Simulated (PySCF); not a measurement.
Order these species by their calculated properties.

Species are written as SMILES; each is one conformer at its optimised geometry, gas phase, non-relativistic unless stated; the electronic structure was computed with PySCF and density fitting.

Dipoles, sizes and rotational constants follow the conformer. The torsions of the flexible species, by atom-mapped SMILES:
- `[SiH3:1][O:2][SiH:3]([PH2:4])[PH2:5]`: Si1–O2–Si3–P4 126°, H–P4–Si3–O2 172°, H–P4–Si3–O2 79°, H–P5–Si3–O2 -177°, H–P5–Si3–O2 90°
- `[O:1]=[CH:2][C:3]#[C:4][CH2:5][CH2:6][F:7]`: C4–C5–C6–F7 72°
- `[CH2:1]=[CH:2][CH2:3][C:4]#[C:5][Si@H:6]([CH3:7])[SiH2:8][SiH3:9]`: C1–C2–C3–C4 -119°, C5–Si6–Si8–Si9 12°
- `[CH2:1]=[C:2]1[CH:3]=[C:4]([O:5][C:6]([F:7])([F:8])[F:9])[C:10]1=[CH2:11]`: C3–C4–O5–C6 0°, C4–O5–C6–F7 180°
- `[CH2:1]=[CH:2][SiH2:3][C@@H:4]([SiH3:5])[SiH2:6][C:7]#[C:8][CH3:9]`: C1–C2–Si3–C4 19°, C2–Si3–C4–Si5 65°, Si3–C4–Si6–C7 61°
- `[CH2:1]=[CH:2][c:3]1[cH:4][n:5][n:6]([CH:7]([CH3:8])[CH3:9])[cH:10]1`: C1–C2–C3–C4 180°, N5–N6–C7–C8 61°
- `[OH:1][c:2]1[cH:3][cH:4][cH:5][c:6]([C:7]([F:8])([F:9])[F:10])[cH:11]1`: C5–C6–C7–F8 31°, H–O1–C2–C3 180°
- `[CH3:1][NH:2][Si:3]([NH2:4])([NH2:5])[P-:6][SiH3:7]`: C1–N2–Si3–N4 -35°, N2–Si3–P6–Si7 -174°, H–N4–Si3–N2 -89°, H–N4–Si3–N2 151°, H–N5–Si3–N2 40°, H–N5–Si3–N2 159°

The conformers of `C=C[PH+](C=C)CCC(F)(F)F`, `NC[C@@H]1CCN([SiH3])C1` and `FC(F)[C@H]1CC(=S)CCS1` aren't listed.

Question: Rank by dipole moment, highest first (PBE0/pcSseg-1 at GFN2-xTB geometries).
A. `[SiH3]O[SiH](P)P`
B. `C=C[SiH2][C@@H]([SiH3])[SiH2]C#CC`
C. `C=CCC#C[Si@H](C)[SiH2][SiH3]`
D. `C(C#CC=O)CF`
E. `C=Cc1cnn(C(C)C)c1`
F. `C=C1C=C(OC(F)(F)F)C1=C`

Answer: D (4.15 D), E (2.15 D), B (1.91 D), F (1.61 D), C (1.00 D), A (0.66 D).

Question: By how much do the two ends of that ranking differ?

Answer: By 3.49 D, between `O=CC#CCCF` and `[SiH3]O[SiH](P)P`.

Question: Rank by HOMO energy, highest first (PBE0/pcSseg-1 at GFN2-xTB geometries).
A. `C=C[PH+](C=C)CCC(F)(F)F`
B. `C=C1C(C=C1OC(F)(F)F)=C`
C. `Oc1cccc(C(F)(F)F)c1`
D. `C=CCC#C[Si@H](C)[SiH2][SiH3]`
E. `FC(F)[C@H]1CC(CCS1)=S`
F. `FCCC#CC=O`
G. `NC[C@@H]1CCN([SiH3])C1`
H. `C=C[SiH2][C@@H]([SiH3])[SiH2]C#CC`

Answer: G (-6.25 eV), E (-6.44 eV), B (-6.99 eV), C (-7.11 eV), D (-7.39 eV), H (-7.61 eV), F (-7.90 eV), A (-12.99 eV).

Question: Give the two extremes of that set in hartree.

Answer: `C=C[PH+](C=C)CCC(F)(F)F`: -0.477 Eh; `NC[C@@H]1CCN([SiH3])C1`: -0.230 Eh.

Question: Rank by smallest rotational constant, lowest first (GFN2-xTB).
A. `C=C[SiH2][C@@H]([SiH3])[SiH2]C#CC`
B. `C=Cc1cnn(C(C)C)c1`
C. `C=C1C=C(OC(F)(F)F)C1=C`
D. `O=CC#CCCF`
E. `CN[Si](N)(N)[P-][SiH3]`

Answer: A (0.407 GHz), C (0.571 GHz), B (0.689 GHz), E (0.799 GHz), D (0.967 GHz).

Question: Rank by HOMO–LUMO gap, lowest first (PBE0/pcSseg-1 at GFN2-xTB geometries).
A. `C=Cc1cnn(C(C)C)c1`
B. `C=CCC#C[Si@H](C)[SiH2][SiH3]`
C. `C=C[PH+](C=C)CCC(F)(F)F`
D. `FC(F)[C@H]1CC(=S)CCS1`

Answer: D (4.30 eV), A (5.85 eV), B (7.03 eV), C (7.49 eV).

Question: By how much do the two ends of that ranking differ?

Answer: By 3.19 eV, between `C=C[PH+](C=C)CCC(F)(F)F` and `FC(F)[C@H]1CC(=S)CCS1`.

Run times: 11 timed runs behind this (PBE0/pcSseg-1 NMR shielding; inputs of 12 to 23 atoms) took 17 s to 3.1 min of wall time each (median 64 s), on one thread of various Arm Neoverse and Intel Xeon processors (where recorded). Some hosts were shared, so the times are rough.
